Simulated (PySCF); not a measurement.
Isomers of C8H12, from PBE0-D3(BJ)/def2-SVP geometry optimisation, gas phase (PySCF). One conformer each, no zero-point energy, no frequencies.

Question: Which isomer lies lowest at this level?
A. `CC1=C[C@@H]2CC[C@H]1C2`: A = 3559, B = 1975, C = 1816 MHz, dipole 0.38 D
B. `C1=C[C@H]2CC[C@@H]1CC2`: A = 2592, B = 2525, C = 2479 MHz, dipole 0.24 D
C. `[C:1]1=[CH:2][CH2:3][CH2:4][CH2:5][CH2:6][CH2:7][CH:8]=1` with C1–C2–C3–C4 -13°, C2–C3–C4–C5 -61°, C3–C4–C5–C6 113°, C4–C5–C6–C7 -79°: A = 2926, B = 2092, C = 1377 MHz, dipole 0.89 D
D. `[CH2:1]=[CH:2]/[CH:3]=[CH:4]\[C:5](=[CH2:6])[CH2:7][CH3:8]` with C1–C2–C3–C4 180°, C3–C4–C5–C6 173°, C4–C5–C7–C8 -71°: A = 3235, B = 1278, C = 984.0 MHz, dipole 0.34 D
E. `[CH:1]1=[CH:2]\[CH2:3][CH2:4]/[CH:5]=[CH:6]\[CH2:7][CH2:8]/1` with C1–C2–C3–C4 -71°, C2–C3–C4–C5 98°, C3–C4–C5–C6 -71°, C5–C6–C7–C8 71°: A = 2545, B = 2340, C = 1350 MHz, dipole 0.00 D
F. `[CH2:1]=[CH:2][C:3](=[CH2:4])[CH:5]1[CH2:6][CH2:7][CH2:8]1` with C1–C2–C3–C4 -177°, C2–C3–C5–C6 69°, C3–C5–C6–C7 145°, C5–C6–C7–C8 -20°, C6–C7–C8–C5 20°, C3–C5–C8–C7 -143°: A = 3352, B = 1560, C = 1156 MHz, dipole 0.29 D

Answer: B. That is `C1=C[C@H]2CC[C@@H]1CC2`, 6.3 kcal/mol below the next.

```
                SMILES                                                 mapped SMILES      E (Eh)  relative (kcal/mol)  relative (kJ/mol)  dipole (D)
C1=C[C@H]2CC[C@@H]1CC2  [CH:1]1=[CH:2][C@H:3]2[CH2:4][CH2:5][C@@H:6]1[CH2:7][CH2:8]2  -311.48360                  0.0                0.0        0.24
CC1=C[C@@H]2CC[C@H]1C2   [CH3:1][C:2]1=[CH:3][C@@H:4]2[CH2:5][CH2:6][C@H:7]1[CH2:8]2  -311.47359                  6.3               26.3        0.38
      C1=C\CC/C=C\CC/1  [CH:1]1=[CH:2]\[CH2:3][CH2:4]/[CH:5]=[CH:6]\[CH2:7][CH2:8]/1  -311.44172                 26.3              110.0        0.00
          C1=CCCCCCC=1      [C:1]1=[CH:2][CH2:3][CH2:4][CH2:5][CH2:6][CH2:7][CH:8]=1  -311.42571                 36.3              152.0        0.89
       C=C/C=C\C(=C)CC    [CH2:1]=[CH:2]/[CH:3]=[CH:4]\[C:5](=[CH2:6])[CH2:7][CH3:8]  -311.42337                 37.8              158.1        0.34
        C=CC(=C)C1CCC1    [CH2:1]=[CH:2][C:3](=[CH2:4])[CH:5]1[CH2:6][CH2:7][CH2:8]1  -311.42047                 39.6              165.7        0.29
```

As drawn, the highest has a four-membered ring, which the lowest lacks.

Time and hardware: 6 timed runs behind this (PBE0-D3(BJ)/def2-SVP geometry optimisation; inputs of 20 atoms) took 57 s to 3 min of wall time each (median 1.9 min), on one thread of Arm Neoverse N1 or Arm Neoverse V1 (where recorded). Some hosts were shared, so the times are rough.
